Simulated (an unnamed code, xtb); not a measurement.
**Ranking isomers of C5H5F3O**

9 gas-phase structures of C5H5F3O, from a drawn sample of its isomers (lower ones may exist). Each was relaxed with GFN2-xTB; where two conformers were screened, the lower at r2SCAN-D4/def2-SVP is listed:

A. `C/C=C\C(=O)C(F)(F)F`, a singlet
B. `O=CC/C=C/C(F)(F)F`, a singlet
C. `C=CC(=O)CC(F)(F)F`, a singlet
D. `C=C/C(=C\F)OC(F)F`, a singlet
E. `FC(F)[C@@H]1OC=C[C@@H]1F`, a singlet
F. `O=C1[C@@H](F)C[C@@]1(F)CF`, a singlet
G. `FC1=C(F)[C@H](F)CCO1`, a singlet
H. `C=C1C[C@@H]1OC(F)(F)F`, a singlet
I. `C=C(F)OC(=C)C(F)F`, a singlet

Task: Which do you expect lowest at r2SCAN-D4/def2-SVP, and how would the others follow?

Result: Calculated order at r2SCAN-D4/def2-SVP: C (0.0), A (13.4), B (29.2), E (68.6), G (77.8), D (117.6), H (125.5), F (129.8), I (146.5) kJ/mol.

Energies above the lowest of each column, in kJ/mol; the last columns are at PBE0-D3(BJ)/def2-SVP geometries and were run for some of them only (a dash: not run or not comparable):

```csv
structure,GFN2-xTB,HF/STO-3G,r2SCAN-D4/def2-SVP,PBE0-D3(BJ)/def2-SVP,CCSD(T)/def2-SVP + ΔMP2/def2-TZVPP
C,53.8,90.9,0.0,0.0,0.0
A,65.4,99.3,13.4,14.4,22.3
B,72.9,109.1,29.2,24.7,22.4
E,11.7,29.3,68.6,56.7,–
G,0.0,0.0,77.8,66.6,–
D,98.8,190.0,117.6,–,–
H,74.7,173.6,125.5,–,–
F,64.7,75.6,129.8,–,–
I,101.3,203.6,146.5,–,–
```

CCSD(T)/def2-SVP + ΔMP2/def2-TZVPP puts C lowest of those it was run on; GFN2-xTB picks G, HF/STO-3G picks G. Flexible structures stand in one conformer each, not always the lowest. A keeps a small imaginary mode. Frequencies (GFN2-xTB) were run for A, B, C alone. ΔMP2 is the change of the MP2 energy from the smaller to the larger basis.

Over these structures GFN2-xTB departs from r2SCAN-D4/def2-SVP by 45.5 kJ/mol on average once a common shift is removed. The r2SCAN-D4/def2-SVP energy: about 2.1 s on a shared host (unnamed code).

Hardware for the timed runs behind this: 4 threads of Arm Neoverse V1. The machines were shared with other jobs. The unnamed code was a development build.
